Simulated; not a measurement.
`[CH3][GeH]([OH])[Cl]` and `[CH3][GeH]([SH])[Cl]` differ in one element.

PBE0-D4/def2-TZVP geometries, multiplicity 1. Each molecule was computed in one conformer, which needn't be the lowest.

Scalar relativity is left out up to krypton.

| property | `[CH3][GeH]([OH])[Cl]` |
| --- | --- |
| HOMO energy (PBE/def2-TZVPP) / eV | -7.08 |
| HOMO–LUMO gap (B3LYP/def2-TZVPP) / eV | 8.32 |
| HOMO energy (B3LYP/def2-TZVPP) / eV | -8.28 |
| ideal-gas entropy at 298 K and 1 bar (rigid rotor, harmonic PBE0-D4/def2-TZVP) / J/(mol·K) | 345 |
| HOMO–LUMO gap (ωB97M-V/def2-TZVPP) / eV | 12.84 |
| HOMO energy (ωB97M-V/def2-TZVPP) / eV | -10.77 |

(1) What does the change do to each property? (Estimate.)

Answers

(1) The calculation gave: 
| property | `[CH3][GeH]([SH])[Cl]` | shift |
| --- | --- | --- |
| HOMO energy (PBE/def2-TZVPP) / eV | -6.38 | 0.70 |
| HOMO–LUMO gap (B3LYP/def2-TZVPP) / eV | 6.83 | -1.49 |
| HOMO energy (B3LYP/def2-TZVPP) / eV | -7.37 | 0.91 |
| ideal-gas entropy at 298 K and 1 bar (rigid rotor, harmonic PBE0-D4/def2-TZVP) / J/(mol·K) | 358 | 13 |
| HOMO–LUMO gap (ωB97M-V/def2-TZVPP) / eV | 11.56 | -1.28 |
| HOMO energy (ωB97M-V/def2-TZVPP) / eV | -9.83 | 0.94 |

With PBE0 the HOMO rises by 0.89 eV and the LUMO falls by 0.65 eV, so the gap narrows by about 1.54 eV. PBE moves the HOMO by 0.70 eV and ωB97M-V by 0.94 eV.

B3LYP here is the variant with VWN-RPA as its local correlation; programs differ in this.

Positive LUMOs are unbound, so they and the gaps depend on the basis.

Wall-clock times of runs on species here (9 atoms): PBE0-D4/def2-TZVPP single point (2 runs), 2.7 to 4.9 s each on 2 to 4 threads; PBE0-D4/def2-TZVP vibrational analysis (2 runs), 33 s to 1.8 min each on 2 to 4 threads, plus one NVIDIA H100 GPU for one of the runs. They ran on AMD EPYC 7R13 or Arm Neoverse V2. The hosts and some GPUs were shared, so the times are rough. The program was a development build.
